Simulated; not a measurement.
The numbers below are computed, except where a source is named.
Ionisation of the fermium ion Fm30+, [Xe] 4f14 5d2, to [Xe] 4f14 5d1 as the strength of local exchange is varied. Code: a radial shooting solver on a logarithmic mesh with Libxc functionals. Model: Dirac Kohn-Sham, Slater X-alpha exchange (alpha = 2/3 is LDA exchange), no correlation, spin-unpolarised, spherical densities, point nucleus; open shells fill j = l - 1/2 first.

| alpha | E(Fm30+) (hartree) | exchange (hartree) | IE (eV) | -e of the level emptied (eV) | <r> of it (bohr) |
|---|---|---|---|---|---|
| 0.559 | -34438.1882 | -418.0575 | 899.94 | 881.85 (5d3/2) | 0.6350 |
| 0.667 | -34519.0409 | -499.8542 | 908.15 | 890.06 (5d3/2) | 0.6317 |
| 0.782 | -34605.3170 | -587.3188 | 916.94 | 898.84 (5d3/2) | 0.6282 |
| 0.797 | -34616.5843 | -598.7551 | 918.09 | 899.99 (5d3/2) | 0.6278 |
| 0.885 | -34682.7505 | -665.9774 | 924.86 | 906.76 (5d3/2) | 0.6252 |
| 1.007 | -34774.6638 | -759.5382 | 934.28 | 916.18 (5d3/2) | 0.6215 |
| 1.019 | -34783.7159 | -768.7639 | 935.21 | 917.11 (5d3/2) | 0.6212 |

NIST Atomic Spectra Database: 909 +/- 4 eV (theoretical). The Delta-SCF value meets it near alpha = 0.68. Spin polarisation and multiplet splitting are left out, so open shells lie too high by an amount that depends on their filling.

Beside tabulated values, note that spin-unpolarised runs miss the spin-polarisation part of the exchange energy of open shells.

Cost: 14 timed runs behind this took 0.16 to 0.18 s of wall time each (median 0.17 s), on one thread (processor not recorded).
